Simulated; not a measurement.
The numbers below are computed, except where a source is named.
Dispersion coefficients C6 (hartree bohr^6) between ground-configuration atoms and ions, from the Casimir-Polder integral (3/pi) of alpha_A(iw) alpha_B(iw). Code: a radial shooting solver on a logarithmic mesh with Libxc functionals. Model: scalar-relativistic Kohn-Sham, LB94 model potential, spin-polarised, spherical densities, finite nucleus; open shells are filled with parallel spins first (spin-orbit coupling, left out, can overturn this in heavy ions); Fermi nuclear charge, rms radius of each element as measured or else 0.836 A^(1/3) + 0.57 fm. Response by self-consistent Sternheimer equations with the Hartree and adiabatic LDA kernel, the relativistic mass of each level held fixed and spin-orbit coupling left out. For heavy and open-shell atoms this level of theory can miss by tens of per cent.

| C6 | Cm2+ | Eu3+ | Sb+ | Pb | Cd+ |
|---|---|---|---|---|---|
| Cm2+ | 87.62 |  |  |  |  |
| Eu3+ | 54.11 | 33.85 |  |  |  |
| Sb+ | 120.1 | 71.61 | 182.9 |  |  |
| Pb | 200.0 | 116.5 | 317.8 | 572.8 |  |
| Cd+ | 91.84 | 55.06 | 136.6 | 237.1 | 102.8 |

Static polarisabilities (bohr^3): Cm2+ ([Rn] 5f8) 12.20, Eu3+ ([Xe] 4f6) 5.931, Sb+ ([Kr] 4d10 5s2 5p2) 23.02, Pb ([Hg] 6p2) 52.90, Cd+ ([Kr] 4d10 5s1) 17.83. The combination rule 2 Ca Cb / ((alpha_b/alpha_a) Ca + (alpha_a/alpha_b) Cb) gives 236.5 for Pb-Cd+, against 237.1 from the integral.

Time and hardware: 5 timed runs behind this took 2.4 to 4.4 s of wall time each (median 2.8 s), on one thread (processor not recorded).
